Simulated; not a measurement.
`N#[C][Ge]([F])([F])[Cl]` + HCl → `[F][Ge]([F])([Cl])[Cl]` + `C#N` at 298.15 K and 1 bar (ligand exchange at a Ge–C bond).

Isolated molecules relaxed with PBE0-D4/def2-TZVP; ΔE leaves out vibrations. CCSD(T)/CBS is the MP2 limit (def2-TZVPP, def2-QZVPP) plus CCSD(T) − MP2 in def2-TZVPP, frozen cores. This one scheme is used for every species. For Ge outer-core shells are correlated without core-valence functions, which leaves a few kJ/mol of doubt a bond. Scalar relativity is left out up to krypton.

| species | CCSD(T)/CBS energy (Eh) | H − E (kJ/mol) | S (J/(mol·K)) |
| --- | --- | --- | --- |
| `N#[C][Ge]([F])([F])[Cl]` | -2828.32527 | 59.9 | 362.4 |
| HCl | -460.38127 | 26.6 | 186.8 |
| `[F][Ge]([F])([Cl])[Cl]` | -3195.41116 | 39.7 | 341.1 |
| `C#N` | -93.32098 | 52.4 | 201.2 |

H − E and S are ideal-gas, rigid-rotor, harmonic terms from PBE0-D4/def2-TZVP. 1 Eh = 2625.50 kJ/mol, R = 8.31446 J/(mol·K).

Question: By hand: ΔE, ΔH, ΔS and ΔG.

Answer: ΔE = (-3195.41116) + (-93.32098) − (-2828.32527) − (-460.38127) = -0.02560 Eh = -67.2 kJ/mol. Δ(H − E) = 39.7 + 52.4 − 59.9 − 26.6 = 5.6, so ΔH = -61.6 kJ/mol. ΔS = 341.1 + 201.2 − 362.4 − 186.8 = -6.9 J/(mol·K). ΔG = -61.6 − 298.15 × (-6.9)/1000 = -59.5 kJ/mol.

Question: By hand: the equilibrium constant, and the temperature at which ΔG would vanish if ΔH and ΔS stayed fixed.

Answer: log₁₀ K = −ΔG/(RT ln 10) = 10.4. ΔG = 0 at ΔH/ΔS = 8928 K, far beyond where these terms or the molecules hold.

The number of gas molecules stays the same, so ΔS is small and ΔH decides. A doubt of 5 kJ/mol in ΔE shifts log₁₀ K by 0.9 here. These are equilibria of isolated gas molecules and say nothing of rates. Largest T1 diagnostic: 0.014 (customary marks: 0.02 for closed shells, 0.045 for open ones).

Wall times of runs on species here (2 to 6 atoms): PBE0-D4/def2-TZVPP single point (4 runs), 0.2 to 2.4 s each on 2 to 4 threads; PBE0-D4/def2-TZVP relaxation (4 runs), 0.65 to 15 s each on 2 to 4 threads; MP2/def2-QZVPP single point (2 runs), 9.5 s each on 4 threads; PBE0-D4/def2-TZVP vibrational analysis (4 runs), 1.5 to 58 s each on 2 to 4 threads. They ran on Arm Neoverse V2 or Intel Xeon 6975P-C (where recorded). Some hosts were shared, so the times are rough. The program was a development build.
